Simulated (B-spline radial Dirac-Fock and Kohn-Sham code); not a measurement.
## Photoemission from Es at 1000 eV, detector at θ = 54.7°, φ = 180°

System: the Es atom, [Rn] 5f11 7s2. Calculated with a radial B-spline solver, using Dirac-Hartree-Slater photoionisation with a Latter tail; cross sections with all multipoles, angular parameters from the dipole term and its interference with E2. Thresholds are orbital energies of the model. For linearly polarised light dσ/dΩ = σ/(4π) [1 + β P₂(cos θ) + (δ + γ cos²θ) sin θ cos φ], with θ from the polarisation vector and φ the angle between the beam and the projection of the electron momentum on the plane normal to the polarisation. The dipole factor is 1 + βP₂ and the non-dipole term is the rest of the bracket. Open shells are filled statistically over j.

```csv
subshell,threshold (eV),σ (kb),β,γ,δ,dipole factor,non-dipole term,dσ/dΩ (kb/sr)
4d5/2,959.2,338,0.11,-0.05,-0.015,1.000,+0.026,27.6
4f5/2,573.1,1070,0.45,-0.06,0.001,1.000,+0.014,86.3
4f7/2,555.1,1400,0.50,-0.06,0.003,1.000,+0.014,113
5s,428.4,18.4,1.11,0.60,0.009,1.001,-0.172,1.21
5p1/2,352.6,12.9,0.45,0.42,0.048,1.000,-0.154,0.871
5p3/2,259.9,66.7,0.78,0.31,0.038,1.001,-0.114,4.71
5d3/2,147.6,66.8,0.50,0.24,0.040,1.000,-0.097,4.80
5d5/2,133.8,105,0.95,0.26,0.022,1.001,-0.088,7.61
5f5/2,10.83,71.9,0.87,-0.03,0.011,1.001,-0.002,5.71
5f7/2,8.85,90.6,0.91,-0.03,0.014,1.001,-0.002,7.20
6s,62.30,4.49,1.27,0.61,0.005,1.001,-0.170,0.297
6p1/2,39.46,2.75,0.78,0.59,0.008,1.001,-0.169,0.182
6p3/2,24.83,10.5,0.95,0.34,0.017,1.001,-0.106,0.748
7s,5.56,0.351,1.29,0.61,0.004,1.001,-0.169,0.0233
```
